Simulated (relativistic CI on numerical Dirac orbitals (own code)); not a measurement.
# Inner-shell lines of K XI

Computed by Dirac-Coulomb-Breit CI, orbitals from a KLI potential per configuration, model QED (radiative potential, 1s self-energy scaled to tabulated hydrogen-like ionisation energies), valence Slater integrals scaled by 0.9 (own radial code, finite nucleus).

Configurations in the expansion: 1s2.2s2.2p5, 1s.2s2.2p6, 1s.2s2.2p5.3p, 1s2.2s.2p6, 1s.2s.2p6.3p. Levels of other configurations are missing.

The table holds the strongest lines. The upper levels have an inner-shell vacancy. Auger decay, open to those above the ionisation limit, is not computed, and radiative decays to configurations outside the model are missing too. Absolute energies can be off by a few tenths of a per cent, so close lines can change order. LS names give the leading component, which can be well under half, for lower levels too. Brackets number the levels in order of energy.

| E (eV) | Upper | Lower | A (s⁻¹) | gA (s⁻¹) |
| --- | --- | --- | --- | --- |
| 3327.0 | 1s.2s2.2p6 2S_1/2 [4] | 1s2.2s2.2p5 2P°_1/2 [2] | 5.61e+13 | 1.12e+14 |
| 3329.9 | 1s.2s2.2p6 2S_1/2 [4] | 1s2.2s2.2p5 2P°_3/2 [1] | 1.11e+14 | 2.22e+14 |
| 3686.8 | 1s.2s.2p6.3p 2P°_3/2 [26] | 1s2.2s.2p6 2S_1/2 [3] | 1.17e+13 | 4.68e+13 |
| 3687.0 | 1s.2s.2p6.3p 2P°_1/2 [27] | 1s2.2s.2p6 2S_1/2 [3] | 1.19e+13 | 2.38e+13 |
| 3693.8 | 1s.2s2.2p5.3p 4D_5/2 [7] | 1s2.2s2.2p5 2P°_3/2 [1] | 1.19e+12 | 7.14e+12 |
| 3695.7 | 1s.2s2.2p5.3p 4P_5/2 [9] | 1s2.2s2.2p5 2P°_3/2 [1] | 5.11e+12 | 3.07e+13 |
| 3696.5 | 1s.2s2.2p5.3p 2D_3/2 [16] | 1s2.2s2.2p5 2P°_1/2 [2] | 8.37e+12 | 3.35e+13 |
| 3696.9 | 1s.2s2.2p5.3p 2P_3/2 [11] | 1s2.2s2.2p5 2P°_3/2 [1] | 5.91e+12 | 2.36e+13 |
| 3697.2 | 1s.2s2.2p5.3p 2D_5/2 [12] | 1s2.2s2.2p5 2P°_3/2 [1] | 8.54e+12 | 5.13e+13 |
| 3697.5 | 1s.2s2.2p5.3p 4P_3/2 [14] | 1s2.2s2.2p5 2P°_3/2 [1] | 7.03e+12 | 2.81e+13 |
| 3698.1 | 1s.2s2.2p5.3p 2P_1/2 [15] | 1s2.2s2.2p5 2P°_3/2 [1] | 1.19e+13 | 2.39e+13 |
| 3698.2 | 1s.2s2.2p5.3p 2S_1/2 [17] | 1s2.2s2.2p5 2P°_1/2 [2] | 1.05e+13 | 2.10e+13 |
| 3700.7 | 1s.2s.2p6.3p 2P°_1/2 [28] | 1s2.2s.2p6 2S_1/2 [3] | 5.63e+12 | 1.13e+13 |
| 3701.1 | 1s.2s2.2p5.3p 2S_1/2 [17] | 1s2.2s2.2p5 2P°_3/2 [1] | 5.95e+12 | 1.19e+13 |
| 3701.5 | 1s.2s.2p6.3p 2P°_3/2 [29] | 1s2.2s.2p6 2S_1/2 [3] | 5.62e+12 | 2.25e+13 |
| 3703.2 | 1s.2s2.2p5.3p 2D_3/2 [18] | 1s2.2s2.2p5 2P°_1/2 [2] | 5.09e+12 | 2.04e+13 |
| 3704.9 | 1s.2s2.2p5.3p 2P_1/2 [20] | 1s2.2s2.2p5 2P°_1/2 [2] | 6.92e+12 | 1.38e+13 |
| 3705.1 | 1s.2s2.2p5.3p 2P_3/2 [21] | 1s2.2s2.2p5 2P°_1/2 [2] | 2.89e+12 | 1.15e+13 |
| 3706.7 | 1s.2s2.2p5.3p 2D_5/2 [19] | 1s2.2s2.2p5 2P°_3/2 [1] | 3.68e+12 | 2.21e+13 |
| 3708.0 | 1s.2s2.2p5.3p 2P_3/2 [21] | 1s2.2s2.2p5 2P°_3/2 [1] | 3.34e+12 | 1.34e+13 |

Cost: the run behind this took 0.11 s of wall time on one thread (processor not recorded).
